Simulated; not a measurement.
A set of 12 reactions (isomerisation), with CCSD(T)/CBS values in kJ/mol:

```
                                                     reaction      ΔE
`[InH2][CH2]N1[SiH2][SiH2]1` → `[CH2]1[SiH2][SiH2][NH][InH]1`  -241.4
                     `C=[C]([AlH2])S` → `[CH3][Al]1[CH2][S]1`  -137.9
                                         `C=CN=C` → `CC1=CN1`   190.5
                              `C=C(C)S[SiH3]` → `C=CS[SiH2]C`   -31.4
                           `FC1NC[SiH2]S1` → `FC(C=S)N[SiH3]`    93.3
                                      `C=C(O)CS` → `CCC(=O)S`   -72.1
                                    `C=CCC#CC` → `C=C1C=CCC1`  -130.8
                 `[CH3][Ge][O][SiH3]` → `O[CH]1[SiH2][GeH2]1`   305.6
                    `C=C(C)C(CC)CC` → `C[C@H]1CC[C@@H](C)CC1`   -79.0
                                          `BB(C)OC` → `CBBOC`     1.3
                                 `CO[SiH2]CN` → `CO[SiH](C)N`  -164.0
                     `[CH3][Ge][O][SiH3]` → `[GeH3][SiH]1CO1`   196.5
```

Calculated with an electronic-structure code (gas phase, PBE0-D4/def2-TZVP geometries, no zero-point term in ΔE). CCSD(T)/CBS adds triple-zeta CCSD(T) − MP2 to the extrapolated MP2 energy (def2 sets, frozen cores). DFT in def2-TZVPP. B3LYP here is the variant with VWN-RPA as its local correlation; programs differ in this. def2 core potentials past Kr. For Ge, In outer-core shells are correlated without core-valence functions, which leaves a few kJ/mol of doubt a bond. Scalar relativity is left out up to krypton. Each species was taken in one conformer, which may not be the lowest.

Q: Give the mean, mean absolute and largest difference (level minus CCSD(T)/CBS, kJ/mol) for: r2SCAN-D4, PBE0-D4, B3LYP-D4, ωB97X-V, B2PLYP, PBE, r2SCAN, PBE0, MP2/def2-TZVPP, CCSD(T)/def2-TZVPP, SCS-MP2/def2-QZVPP, HF/CBS(def2), MP2/CBS(def2), CCSD/CBS(def2). (An estimate is asked.)

A: The calculation gave: 
```csv
level,mean,mean absolute,largest
r2SCAN-D4,-5.1,9.7,-23.5
PBE0-D4,-5.7,13.5,-28.7
B3LYP-D4,6.2,8.9,23.2
ωB97X-V,-2.0,7.8,15.4
B2PLYP,3.4,7.3,14.7
PBE,-4.9,13.9,-33.0
r2SCAN,-5.2,9.7,-23.7
PBE0,-5.9,13.4,-28.3
MP2/def2-TZVPP,-2.3,3.7,-7.8
CCSD(T)/def2-TZVPP,-0.2,3.8,-7.8
SCS-MP2/def2-QZVPP,2.3,4.6,16.1
HF/CBS(def2),13.8,18.3,53.5
MP2/CBS(def2),-2.1,5.2,-11.9
CCSD/CBS(def2),1.5,2.1,7.8
```

The largest T1 diagnostic in the set is 0.015, for `[CH2]1[SiH2][SiH2][NH][InH]1` (customary mark 0.02).

CCSD(T)/CBS is a level of theory with its own doubt, and the functionals carry their triple-zeta basis error, so these figures describe this set and don't rank the functionals.

Wall times of runs on species here (9 to 24 atoms): PBE0-D4/def2-TZVPP single point (23 runs), 1.1 to 20 s each on 2 to 4 threads, plus one NVIDIA H100 GPU for 7 of the runs; B3LYP-D4/def2-TZVPP single point (23 runs), 1.6 to 15 s each on 2 to 4 threads, plus one NVIDIA H100 GPU for 7 of the runs; PBE0-D4/def2-TZVP relaxation (23 runs), 10 s to 1.7 min each on 2 to 4 threads, plus one NVIDIA H100 GPU for 7 of the runs; PBE0-D4/def2-TZVP vibrational analysis (9 runs), 78 s to 7.9 min each on 2 to 4 threads, plus one NVIDIA H100 GPU for one of the runs. They ran on various AMD EPYC, Arm Neoverse and Intel Xeon processors (where recorded). Some hosts and some GPUs were shared, so the times are rough. The program was a development build.
